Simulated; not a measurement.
Species: Es+. Configuration: [Rn] 5f11 7s1.

All-electron calculation, scalar-relativistic Kohn-Sham, exchange-only LDA, spin-polarised, spherical densities, finite nucleus; open shells are filled with parallel spins first (spin-orbit coupling, left out, can overturn this in heavy ions); Fermi nuclear charge, rms radius 5.85 fm (estimated from 0.836 A^(1/3) + 0.57 fm). Program: a radial shooting solver on a logarithmic mesh with Libxc functionals.

Energy parts (Ry):
| part | energy |
|---|---|
| total | -67534.9050 |
| kinetic | 82057.6633 |
| electron-nucleus | -173409.2425 |
| Hartree | 24842.9837 |
| exchange | -1026.3095 |

Orbitals (lengths in bohr, moments of r in powers of bohr):
1s up: occ. 1; eigenvalue (Ry) -10208.28; <r^4> 1.315e-07; <r^2> 0.0002116
1s down: occ. 1; eigenvalue (Ry) -10208.28; <r^4> 1.315e-07; <r^2> 0.0002116
2s up: occ. 1; eigenvalue (Ry) -1964.920; <r^4> 0.00001732; <r^2> 0.003129
2s down: occ. 1; eigenvalue (Ry) -1964.918; <r^4> 0.00001732; <r^2> 0.003129
2p up: occ. 3; eigenvalue (Ry) -1587.765; <r^4> 0.00001708; <r^2> 0.002918
2p down: occ. 3; eigenvalue (Ry) -1587.763; <r^4> 0.00001708; <r^2> 0.002918
3s up: occ. 1; eigenvalue (Ry) -507.7368; <r^4> 0.0006092; <r^2> 0.02008
3s down: occ. 1; eigenvalue (Ry) -507.7075; <r^4> 0.0006091; <r^2> 0.02008
3p up: occ. 3; eigenvalue (Ry) -404.7877; <r^4> 0.0007712; <r^2> 0.02220
3p down: occ. 3; eigenvalue (Ry) -404.7569; <r^4> 0.0007711; <r^2> 0.02220
3d up: occ. 5; eigenvalue (Ry) -325.1276; <r^4> 0.0006018; <r^2> 0.01861
3d down: occ. 5; eigenvalue (Ry) -325.1024; <r^4> 0.0006018; <r^2> 0.01861
4s up: occ. 1; eigenvalue (Ry) -134.8622; <r^4> 0.01187; <r^2> 0.09121
4s down: occ. 1; eigenvalue (Ry) -134.8401; <r^4> 0.01187; <r^2> 0.09121
4p up: occ. 3; eigenvalue (Ry) -101.3259; <r^4> 0.01715; <r^2> 0.1087
4p down: occ. 3; eigenvalue (Ry) -101.3052; <r^4> 0.01715; <r^2> 0.1087
4d up: occ. 5; eigenvalue (Ry) -71.01495; <r^4> 0.02110; <r^2> 0.1176
4d down: occ. 5; eigenvalue (Ry) -70.99194; <r^4> 0.02108; <r^2> 0.1176
4f up: occ. 7; eigenvalue (Ry) -40.14229; <r^4> 0.02169; <r^2> 0.1118
4f down: occ. 7; eigenvalue (Ry) -40.11068; <r^4> 0.02165; <r^2> 0.1117
5s up: occ. 1; eigenvalue (Ry) -31.18461; <r^4> 0.1946; <r^2> 0.3733
5s down: occ. 1; eigenvalue (Ry) -31.08748; <r^4> 0.1938; <r^2> 0.3726
5p up: occ. 3; eigenvalue (Ry) -20.43383; <r^4> 0.3302; <r^2> 0.4818
5p down: occ. 3; eigenvalue (Ry) -20.31343; <r^4> 0.3289; <r^2> 0.4807
5d up: occ. 5; eigenvalue (Ry) -10.11008; <r^4> 0.6425; <r^2> 0.6533
5d down: occ. 5; eigenvalue (Ry) -9.97178; <r^4> 0.6411; <r^2> 0.6522
5f up: occ. 7; eigenvalue (Ry) -0.79618; <r^4> 6.955; <r^2> 1.675
5f down: occ. 4; eigenvalue (Ry) -0.65866; <r^4> 7.290; <r^2> 1.708
6s up: occ. 1; eigenvalue (Ry) -4.72794; <r^4> 4.809; <r^2> 1.821
6s down: occ. 1; eigenvalue (Ry) -4.59922; <r^4> 4.876; <r^2> 1.833
6p up: occ. 3; eigenvalue (Ry) -2.26301; <r^4> 14.01; <r^2> 3.013
6p down: occ. 3; eigenvalue (Ry) -2.15844; <r^4> 14.06; <r^2> 3.026
7s up: occ. 1; eigenvalue (Ry) -0.69185; <r^4> 297.3; <r^2> 14.08
7s down: occ. 0; eigenvalue (Ry) -0.56797; <r^4> 321.2; <r^2> 14.36

The highest occupied level is 5f down at -8.962 eV. Spin moment in Bohr magnetons: 4. The spin density at the nucleus is 276.4 e/bohr^3 (1s 0.9, 2s -2.4, 3s -11.3, 4s 7.8, 5s -43.6, 6s 32.0, 7s 293.0). The density falls to 0.001 e/bohr^3 at r = 4.40 bohr. Summed over all electrons, <r^2> = 68.53 bohr^2, which gives a Langevin (diamagnetic) susceptibility term of -54.3 x 10^-6 cm^3/mol. The electron density at the nucleus is 1.25e+07 e/bohr^3 (large components only). For comparison, the ionisation energy in NIST's Atomic Spectra Database is 12.2 eV (semi-empirical). In exact Kohn-Sham theory the highest level is minus the ionisation energy, but local and semilocal functionals leave it too shallow, through self-interaction and a potential that decays too fast; potentials with the right tail come closer.

The run behind this took 0.37 s of wall time on one thread (processor not recorded).
